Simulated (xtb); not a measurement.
Someone meant to run xtb 6.7.1 with GFN2-xTB on F4Ta (SMILES [F][Ta+]([F])([F])[F]), charge +1, singlet, geometry from GFN2-xTB (such geometries of metal compounds can be far from the true shape) (the multiplicity is a formal guess), atoms displaced at random by about 0.06 Å a coordinate.

Input for xtb:
```
$ xtb mol.xyz --gfn 2 --chrg 1 --uhf 0 --ohess --alpb c2cl2 --json

# file mol.xyz
5

Ta     0.05412416     0.07962871    -0.00469923
F      1.15823736     0.87338468    -1.03562358
F      0.82527332    -1.08177319     1.15422265
F     -1.16290341    -0.92063267    -1.01290777
F     -0.91453679     1.26298133     1.04065639
```

It wrote (shortened):

```
   ID    Z sym.   atoms
    1   73 Ta     1
    2    9 F      2-5

           -------------------------------------------------
          |                Calculation Setup                |
           -------------------------------------------------

########################################################################
[ERROR] Program stopped due to fatal error
-2- Could not setup defaults
-1- solv_model_loadInternalParam: solvent: 'c2cl2' is not parametrized
########################################################################
```

Problem. What went wrong, and how is it mended?

Solution. The solvent name is misspelt. The program stops before any SCF cycle: `-1- solv_model_loadInternalParam: solvent: 'c2cl2' is not parametrized`. Mend: a solvent from the ALPB list, or none as in the mended run.
```diff
-$ xtb mol.xyz --gfn 2 --chrg 1 --uhf 0 --ohess --alpb c2cl2 --json
+$ xtb mol.xyz --gfn 2 --chrg 1 --uhf 0 --ohess --json
```
The mended run converges to -20.60884 Eh.
